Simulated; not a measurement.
Reaction (redistribution): `ClBB[SeH]` + `C=CCN[SiH3]` → `C=CB[SeH]` + `[SiH3]NCBCl`

Gas-phase electronic energies from the program, PBE0-D4/def2-TZVP geometries. CCSD(T)/CBS adds triple-zeta CCSD(T) − MP2 to the extrapolated MP2 energy (def2 sets, frozen cores). Functionals use def2-TZVPP. B3LYP here is the variant with VWN-RPA as its local correlation; programs differ in this. For Se outer-core shells are correlated without core-valence functions, which leaves a few kJ/mol of doubt a bond. Scalar relativity is left out up to krypton. One conformer a species, not always the lowest.

```csv
species,B3LYP-D4 energy (Eh)
`ClBB[SeH]`,-2913.38985
`C=CCN[SiH3]`,-464.08792
`C=CB[SeH]`,-2505.71705
`[SiH3]NCBCl`,-871.78248
```

(1) Work out ΔE.

Largest T1 diagnostic among the species: 0.014.

## Answers

(1) ΔE = (-2505.71705) + (-871.78248) − (-2913.38985) − (-464.08792) = -0.02176 Eh = -0.59 eV. CCSD(T)/CBS gives -0.58 eV.

Wall times of runs on species here: PBE0-D4/def2-TZVP vibrational analysis (3 runs), 1.7 to 4.2 min each. They ran on 2 to 4 threads of Arm Neoverse V2 or Intel Xeon Platinum 8488C (where recorded). Some shared hosts; development build.
